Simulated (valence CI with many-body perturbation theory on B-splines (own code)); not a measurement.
**Fr⁸¹⁺: electric-dipole lines**

Calculated by valence CI with perturbative core correlation (CI+MBPT): four valence electrons over a frozen Dirac-Fock core [He], radial functions for each j: 11 s, 11 p, 10 d, 8 f, 5 g, 2 h, with the one-electron correlation potential Σ1, the two-electron term Σ2, the three-electron term Σ3, Breit, model QED; selected CI, second order for the rest, scaled by the run's own slope (own B-spline code, finite nucleus).

The last digits are not significant, and no measured levels were compared; by estimate large intervals hold to a few tenths of a per cent, small ones and those within an open d or f shell to about a per cent. Among the levels kept, up to 1100 cm⁻¹ of a level comes from second order outside the variational space, and about a tenth of that is noise between levels of different J, which matters for small intervals.

Lines 1 to 50 of 581 in falling wavelength, among levels below 1642.4 Ry, chosen from the strongest by gf and those to the six lowest levels. Wavelengths and rates use the calculated energies. Electric multipoles are in the length gauge, E1 and E2 with the static RPA response of the core. Weak lines are less certain than strong ones. Lines between different terms over intervals too small for the method are left out, as are lines whose strength nearly cancels. The highest levels of a list are the least certain.

Levels are named by their leading jj configuration (3d3/2^4 stands for four electrons in 3d with j = 3/2), which in mixed levels can hold well under half, so a name can repeat and another be missing. Letters in brackets count levels of one name in rising energy.

```csv
λ vac (Å),Upper,Lower,A (s⁻¹),S (a.u.)
222.8,(2s 2p1/2^2 4f7/2) J=3,(2s 2p1/2^2 4d5/2) J=2,2.77e+09,1.06e-01
203.1,(2s 2p1/2^2 4f7/2) J=4,(2s 2p1/2^2 4d5/2) J=3,3.83e+09,1.43e-01
201.0,(2s^2 2p1/2 4f7/2) J=4,(2s^2 2p1/2 4d5/2) J=3,3.94e+09,1.42e-01
196.7,(2s^2 2p1/2 4f7/2) J=3,(2s^2 2p1/2 4d5/2) J=2,4.01e+09,1.05e-01
113.8,(2s^2 2p1/2 4f5/2) J=2,(2s^2 2p1/2 4d3/2) J=1,1.77e+10,6.44e-02
111.2,(2s 2p3/2^2 3p1/2) J=3,(2s 2p3/2^2 3s) J=2 [a],4.57e+09,2.17e-02
109.2,(2s 2p1/2^2 4f5/2) J=3,(2s 2p1/2^2 4d3/2) J=2,2.28e+10,1.03e-01
106.9,(2s 2p1/2^2 4f5/2) J=2,(2s 2p1/2^2 4d3/2) J=1,2.20e+10,6.62e-02
104.0,(2s^2 2p1/2 4f5/2) J=3,(2s^2 2p1/2 4d3/2) J=2,2.65e+10,1.03e-01
95.17,(2s 2p1/2^2 4d5/2) J=3,(2s 2p1/2^2 4p3/2) J=2,5.84e+10,1.74e-01
94.59,(2s^2 2p1/2 4d5/2) J=2,(2s^2 2p1/2 4p3/2) J=1,5.04e+10,1.05e-01
93.25,(2s^2 2p1/2 4d5/2) J=3,(2s^2 2p1/2 4p3/2) J=2,6.13e+10,1.72e-01
92.24,(2s 2p1/2^2 4d5/2) J=2,(2s 2p1/2^2 4p3/2) J=1,5.83e+10,1.13e-01
83.36,(2s 2p3/2^2 3p1/2) J=2 [a],(2s 2p3/2^2 3s) J=3,1.64e+10,2.34e-02
83.28,(2s 2p3/2^2 3p1/2) J=3,(2s 2p3/2^2 3s) J=3,9.62e+09,1.92e-02
69.83,(2s 2p1/2 2p3/2 3p1/2) J=2 [b],(2s 2p1/2 2p3/2 3s) J=3,2.41e+10,2.03e-02
42.85,(2p1/2^2 2p3/2 3d5/2) J=2,(2p1/2^2 2p3/2 3p3/2) J=2,5.38e+10,1.04e-02
42.32,(2p1/2^2 2p3/2 3d5/2) J=1,(2p1/2^2 2p3/2 3p3/2) J=0,8.28e+10,9.29e-03
41.95,(2s 2p1/2 2p3/2 3d5/2) J=5,(2s^2 2p3/2 3d5/2) J=4,9.18e+10,3.68e-02
41.24,(2s 2p1/2 2p3/2 3d5/2) J=4 [b],(2s^2 2p3/2 3d5/2) J=3,6.10e+10,1.90e-02
40.28,(2p1/2^2 2p3/2 3d5/2) J=3,(2p1/2^2 2p3/2 3p3/2) J=2,1.59e+11,3.59e-02
40.14,(2s 2p1/2 2p3/2^2) J=2 [a],(2s^2 2p3/2^2) J=2,4.05e+09,6.46e-04
40.12,(2s 2p1/2^2 3d5/2) J=3,(2s 2p1/2^2 3p3/2) J=2,1.92e+11,4.29e-02
39.96,(2s 2p1/2 2p3/2 3d5/2) J=2 [d],(2s 2p1/2 2p3/2 3p3/2) J=1 [d],1.22e+11,1.93e-02
39.92,(2p1/2^2 2p3/2 3d5/2) J=4,(2p1/2^2 2p3/2 3p3/2) J=3,2.00e+11,5.65e-02
39.71,(2s 2p1/2 2p3/2 3d5/2) J=2 [c],(2s 2p1/2 2p3/2 3p3/2) J=1 [c],1.30e+11,2.02e-02
39.56,(2s 2p1/2 2p3/2 3d5/2) J=4 [a],(2s 2p1/2 2p3/2 3p3/2) J=3 [a],1.84e+11,5.06e-02
39.56,(2s 2p1/2 2p3/2 3d5/2) J=3 [b],(2s 2p1/2 2p3/2 3p3/2) J=3 [b],7.65e+10,1.64e-02
39.46,(2s^2 2p1/2 3d5/2) J=2,(2s^2 2p1/2 3p3/2) J=1,1.34e+11,2.02e-02
39.40,(2s 2p1/2 2p3/2 3d5/2) J=3 [c],(2s 2p1/2 2p3/2 3p3/2) J=2 [c],1.45e+11,3.07e-02
39.37,(2s 2p1/2 2p3/2 3d5/2) J=3 [d],(2s 2p1/2 2p3/2 3p3/2) J=2 [d],1.60e+11,3.37e-02
39.17,(2s 2p1/2 2p3/2 3d5/2) J=3 [b],(2s^2 2p3/2 3d5/2) J=2,4.99e+10,1.04e-02
39.09,(2s 2p1/2 2p3/2 3d5/2) J=4 [b],(2s 2p1/2 2p3/2 3p3/2) J=3 [b],8.77e+10,2.33e-02
39.04,(2s 2p1/2 2p3/2 3d5/2) J=3 [a],(2s 2p1/2 2p3/2 3p3/2) J=2 [a],1.36e+11,2.80e-02
39.04,(2s 2p1/2 2p3/2 3d5/2) J=2 [b],(2s 2p1/2 2p3/2 3p3/2) J=1 [b],5.72e+10,8.39e-03
39.00,(2s^2 2p3/2 3d5/2) J=3,(2s^2 2p3/2 3p3/2) J=2,1.51e+11,3.10e-02
38.92,(2s 2p1/2 2p3/2 3d5/2) J=4 [c],(2s 2p1/2 2p3/2 3p3/2) J=3 [c],1.96e+11,5.14e-02
38.76,(2s 2p1/2 2p3/2 3d5/2) J=1 [c],(2s 2p1/2 2p3/2 3p3/2) J=0 [b],8.83e+10,7.61e-03
38.57,(2s^2 2p1/2 3d5/2) J=3,(2s^2 2p1/2 3p3/2) J=2,1.98e+11,3.93e-02
38.49,(2s 2p1/2 2p3/2 3d5/2) J=5,(2s 2p1/2 2p3/2 3p3/2) J=4,9.63e+10,2.98e-02
38.25,(2s 2p1/2^2 3d5/2) J=2,(2s 2p1/2^2 3p3/2) J=1,1.92e+11,2.65e-02
38.03,(2p1/2^2 2p3/2 3d5/2) J=2,(2p1/2^2 2p3/2 3p3/2) J=1,1.43e+11,1.94e-02
37.96,(2s 2p1/2 2p3/2 3d5/2) J=3 [b],(2s 2p1/2 2p3/2 3p3/2) J=2 [b],5.87e+10,1.11e-02
37.81,(2s^2 2p3/2 3d5/2) J=4,(2s^2 2p3/2 3p3/2) J=3,2.14e+11,5.13e-02
37.36,(2s 2p1/2 2p3/2 3d5/2) J=2 [a],(2s 2p1/2 2p3/2 3p3/2) J=1 [a],1.34e+11,1.73e-02
37.15,(2s 2p1/2 2p3/2 3d5/2) J=1 [b],(2s 2p1/2 2p3/2 3p3/2) J=1 [b],1.13e+11,8.58e-03
36.88,(2s^2 2p3/2 3d5/2) J=2,(2s^2 2p3/2 3p3/2) J=1,1.47e+11,1.82e-02
36.71,(2s 2p1/2 2p3/2 3d5/2) J=2 [b],(2s 2p1/2 2p3/2 3p3/2) J=2 [b],1.02e+11,1.24e-02
35.98,(2p1/2^2 2p3/2 3d5/2) J=3,(2p1/2^2 2p3/2 3p3/2) J=3,4.67e+10,7.51e-03
34.88,(2s 2p1/2 2p3/2^2) J=3,(2s^2 2p3/2^2) J=2,2.19e+10,3.21e-03
```

Time and hardware: the calculation behind this took 1.8 min (wall time) on one thread of Arm Neoverse V1. The host was shared with other jobs.
